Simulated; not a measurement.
C₃H₇NSi, SMILES `C#CN(C)[SiH3]`, relaxed with RKS PBE-D4/def2-SVP from a rough embedded geometry. The force threshold is 0.03 eV/Å; the program also tests the step.

The species carries charge 0 and has multiplicity 1.

Start:

```xyz
12

C    -2.246    0.773    0.872
C    -1.141    0.633    0.502
N     0.233    0.434    0.013
C     0.312    0.259   -1.404
Si    1.111   -0.756    0.901
H    -3.259    1.026    1.255
H    -0.162   -0.603   -1.830
H     1.360    0.314   -1.743
H    -0.204    1.189   -1.914
H     1.037   -0.427    2.324
H     2.478   -0.737    0.384
H     0.478   -2.105    0.638
```

| step | energy (eV) | largest force (eV/Å) | largest move (Å) |
| --- | --- | --- | --- |
| 1 | -12573.8709 | 8.354 | 0.000 |
| 2 | -12574.4690 | 2.118 | 0.122 |
| 3 | -12574.5850 | 0.907 | 0.108 |
| 4 | -12574.6045 | 0.269 | 0.069 |
| 5 | -12574.6157 | 0.124 | 0.124 |
| 6 | -12574.6199 | 0.170 | 0.092 |
| 7 | -12574.6226 | 0.053 | 0.057 |
| 8 | -12574.6234 | 0.025 | 0.033 |

End:

```xyz
12

C    -2.272    0.813    0.874
C    -1.175    0.495    0.423
N     0.034    0.154   -0.065
C     0.263    0.340   -1.504
Si    1.112   -0.827    0.954
H    -3.229    1.101    1.281
H    -0.344   -0.361   -2.118
H     1.334    0.171   -1.732
H     0.003    1.377   -1.800
H     1.030   -0.300    2.354
H     2.494   -0.673    0.383
H     0.749   -2.291    0.951
```

It took 12 s on 4 threads of an AMD EPYC 7R13 on a shared host, with 0.17 GiB of host memory at the peak.
